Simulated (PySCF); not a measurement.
A survey of ²⁹Si NMR shifts

Level of theory: geometry from GFN2-xTB, PBE0/pcSseg-1 with gauge-including orbitals, in PySCF (in vacuum, one conformer, equivalent nuclei averaged, relativity neglected).

Shieldings were converted by a linear fit to measured shifts: ²⁹Si: δ = 279.94 − 0.822σ (rms 8.9 ppm, 72 shifts, 25.8 ppm with the 6 outliers that the fit left out vs TMS, solution or neat liquid). A few per cent of atoms miss by over 2 rms, more outside the fitted compound classes.

Task: Give the ²⁹Si shifts of `CO[SiH2]/C=C\[SiH2]Cl`, `C=C[C@@H](Cl)[SiH2][SiH2]O`, `Cl[C@H]1CC[SiH2]O[SiH2]1`, `CCO[SiH2]CN(C)[SiH3]`, `C[Si@@H](C=O)[SiH2]CCl`.

Result: 
```
                                                compound                                             environment  δ (ppm)
       [CH3:1][O:2][SiH2:3]/[CH:4]=[CH:5]\[SiH2:6][Cl:7]                        Si3: silicon bonded to C, O, 2 H    -27.7
       [CH3:1][O:2][SiH2:3]/[CH:4]=[CH:5]\[SiH2:6][Cl:7]                       Si6: silicon bonded to C, Cl, 2 H    -37.8
    [CH2:1]=[CH:2][C@@H:3]([Cl:4])[SiH2:5][SiH2:6][OH:7]                       Si6: silicon bonded to O, Si, 2 H    -26.9
    [CH2:1]=[CH:2][C@@H:3]([Cl:4])[SiH2:5][SiH2:6][OH:7]                       Si5: silicon bonded to C, Si, 2 H    -52.4
      [Cl:1][C@H:2]1[CH2:3][CH2:4][SiH2:5][O:6][SiH2:7]1  Si5: silicon bonded to C, O, 2 H, in a 6-membered ring    -23.7
      [Cl:1][C@H:2]1[CH2:3][CH2:4][SiH2:5][O:6][SiH2:7]1  Si7: silicon bonded to C, O, 2 H, in a 6-membered ring    -25.7
[CH3:1][CH2:2][O:3][SiH2:4][CH2:5][N:6]([CH3:7])[SiH3:8]                        Si4: silicon bonded to C, O, 2 H    -40.0
[CH3:1][CH2:2][O:3][SiH2:4][CH2:5][N:6]([CH3:7])[SiH3:8]                           Si8: silicon bonded to N, 3 H    -44.9
     [CH3:1][Si@@H:2]([CH:3]=[O:4])[SiH2:5][CH2:6][Cl:7]                       Si2: silicon bonded to 2 C, Si, H    -40.8
     [CH3:1][Si@@H:2]([CH:3]=[O:4])[SiH2:5][CH2:6][Cl:7]                       Si5: silicon bonded to C, Si, 2 H    -59.5
```

Task: Match the shifts -35.3, -72.0, -81.9 ppm to `CP1CCP([SiH3])CC1`, `CC(=O)[SiH2]C(=O)O`, `C#CC[C@@](F)(CC#N)[SiH2]C`.

Result: -35.3: C#CC[C@@](F)(CC#N)[SiH2]C (silicon bonded to 2 C, 2 H); -72.0: CC(=O)[SiH2]C(=O)O (silicon bonded to 2 C, 2 H); -81.9: CP1CCP([SiH3])CC1 (silicon bonded to P, 3 H).

Time and hardware: 8 timed runs behind this (PBE0/pcSseg-1 NMR shielding; inputs of 13 to 23 atoms) needed 16 s to 2.4 min of wall time each (median 52 s), on one thread of various Arm Neoverse and Intel Xeon processors (where recorded). Some hosts were shared, so the times are rough.
